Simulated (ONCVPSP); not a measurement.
# Cu (Z = 29) ONCV: all-electron and pseudo phase curves

- Element: copper (Cu)
- Generator: ONCVPSP 4.0.1
- Type: optimised norm-conserving Vanderbilt (ONCV)
- Functional: PBE
- Relativity: scalar-relativistic
- Frozen core: [Ne]
- Valence charge: 19
- Reference configuration: 3s2 3p6 3d10 4s1
- Partial waves: 3s+4s: rc 1.00 bohr, ncon 4, nbas 8, qcut 14.5 1/bohr, 2 projectors; 3p: rc 1.10 bohr, ncon 4, nbas 8, qcut 12.9 1/bohr, 2 projectors, debl 1.2 Ha; 3d: rc 1.10 bohr, ncon 5, nbas 9, qcut 14.7 1/bohr, 2 projectors, debl 3.4 Ha
- Local potential: polynomial inside 0.95 bohr (lpopt 5, dvloc0 1 Ha)
- Core correction: none

In the p channel the program set the typed energies aside and used -2.651, 0.250 Ha.

The phase is arctan(r·R′/R) of the radial function R(r), unwrapped; energies in Ha, scanned from -6 to 5 Ha. A pole is an energy at which the radial function vanishes at the test radius. The pseudo phase is shifted by a multiple of π to meet the all-electron one at the reference energy, and phase errors are pseudo minus all-electron; the curves can meet again beyond the range given. Levels narrower than the energy grid can be missing from the lists of poles.

| channel | radius (bohr) | reference energy (Ha) | poles, all-electron | poles, pseudo | unbroken range about the reference energy with phases within 0.05 rad | phase error 1 Ha above the reference energy (rad) |
| --- | --- | --- | --- | --- | --- | --- |
| s | 1.01 | -0.17 | -2.20 | -2.20 | the whole range | +0.000 |
| p | 1.12 | -2.65 | -1.32 | -1.32 | the whole range | -0.000 |
| d | 1.12 | -0.19 | 1.31 | 1.31 | the whole range | +0.000 |

Phases in the s channel:

```
E (Ha)  all-electron  pseudo
 -5.96        -0.154  -0.154
 -5.68        -0.427  -0.427
 -5.40        -0.673  -0.673
 -5.12        -0.873  -0.873
 -4.84        -1.028  -1.028
 -4.56        -1.148  -1.148
 -4.28        -1.241  -1.241
 -4.00        -1.314  -1.314
 -3.72        -1.374  -1.374
 -3.44        -1.423  -1.423
 -3.16        -1.465  -1.465
 -2.88        -1.500  -1.501
 -2.60        -1.532  -1.532
 -2.32        -1.560  -1.560
 -2.04        -1.585  -1.585
 -1.76        -1.608  -1.608
 -1.48        -1.630  -1.630
 -1.20        -1.650  -1.650
 -0.92        -1.669  -1.669
 -0.64        -1.688  -1.688
 -0.36        -1.706  -1.706
 -0.08        -1.725  -1.725
  0.20        -1.743  -1.743
  0.48        -1.761  -1.761
  0.76        -1.779  -1.779
  1.04        -1.798  -1.798
  1.32        -1.818  -1.818
  1.60        -1.839  -1.839
  1.88        -1.861  -1.861
  2.16        -1.885  -1.885
  2.44        -1.911  -1.911
  2.72        -1.939  -1.939
  3.00        -1.970  -1.970
  3.28        -2.004  -2.004
  3.56        -2.042  -2.043
  3.84        -2.086  -2.086
  4.12        -2.136  -2.137
  4.40        -2.194  -2.195
  4.68        -2.261  -2.263
  4.96        -2.341  -2.342
```

Time and hardware: the ONCVPSP run behind this needed 7.5 s (wall time) on one thread (processor not recorded).
